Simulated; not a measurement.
Reactions of `C=C(F)[SiH2][O][AlH2]`.

Gas-phase electronic energies from the program, PBE0-D4/def2-TZVP geometries. CCSD(T)/CBS is the MP2 limit (def2-TZVPP, def2-QZVPP) plus CCSD(T) − MP2 in def2-TZVPP, frozen cores. This one scheme is used for every species, atoms too. DFT in def2-TZVPP. Open shells (•) are unrestricted, without spin–orbit coupling. Spin–orbit coupling would lower the free atoms: a little for Al, C, F, O, Si. Each species was taken in one conformer, which may not be the lowest. Close contacts that the SMILES don't draw, and that count in the energies: Al···F 2.08 Å in `C=C(F)[SiH2][O][AlH2]`.

| reaction | ωB97X-V (kJ/mol) |
| --- | --- |
| `C=C(F)[SiH2][O][AlH2]` + H₂S → `[AlH2][O][SiH2]S` + `C=CF` | -48 |
| `C=C(F)[SiH2][O][AlH2]` + `NC(O)=S` → `C=C(F)[SiH2]O` + `NC(=S)[O][AlH2]` | 78 |
| `C=C(F)[SiH2][O][AlH2]` + H₂ → `C=CF` + `[AlH2][O][SiH3]` | -1 |
| `C=C(F)[SiH2][O][AlH2]` → Al• + 2 C• + F• + 6 H• + O• + Si• | 4475 |

Question: Give the CCSD(T)/CBS values in the same order. (Best estimate.)

Answer: the program gave: -48, 77, 4, 4468 kJ/mol.

Largest T1 diagnostic: 0.018, for Al•.

Wall times of runs on species here (2 to 12 atoms): PBE0-D4/def2-TZVPP single point (9 runs), 0.05 to 4.7 s each; CCSD(T)/def2-TZVPP single point (9 runs), 0.1 s to 6.3 min each. They ran on 2 to 4 threads of various Arm Neoverse and Intel Xeon processors (where recorded). Some hosts were shared, so the times are rough. The program was a development build.
